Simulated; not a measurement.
Reaction (formal exchange of groups at a C–N bond): `NC1=C[SiH2]C1` + `[AlH3]` → `[AlH2][C]1=C[SiH2]C1` + NH₃

Program: an electronic-structure code. Geometries: PBE0-D4/def2-TZVP. ΔE: electronic, gas phase. CCSD(T)/CBS is the MP2 limit (def2-TZVPP, def2-QZVPP) plus CCSD(T) − MP2 in def2-TZVPP, frozen cores. This one scheme is used for every species. One conformer a species, not always the lowest.

```
          level  ΔE (kJ/mol)
CCSD/def2-TZVPP        -25.3
 MP2/def2-QZVPP        -27.8
```

Problem. What does CCSD(T)/CBS give? (Estimate.)

Solution. The calculation gave: -29.2 kJ/mol. The listed levels differ from it by 3.9, 1.4 kJ/mol.

Largest T1 diagnostic among the species: 0.012.

In def2-TZVPP, CCSD(T) changes the Hartree–Fock value by −14.1 kJ/mol (the triples alone add −1.6 kJ/mol) and MP2 changes it by −13.6 kJ/mol.

CCSD(T)/CBS has its own doubt, a few kJ/mol and more with outer-core shells, so smaller differences from it don't rank the levels.

Wall-clock times of runs on species here: CCSD(T)/def2-TZVPP single point (4 runs), 0.85 s to 2.5 min each. They ran on 2 to 4 threads of various AMD EPYC and Arm Neoverse processors (where recorded). Some shared hosts; development build.
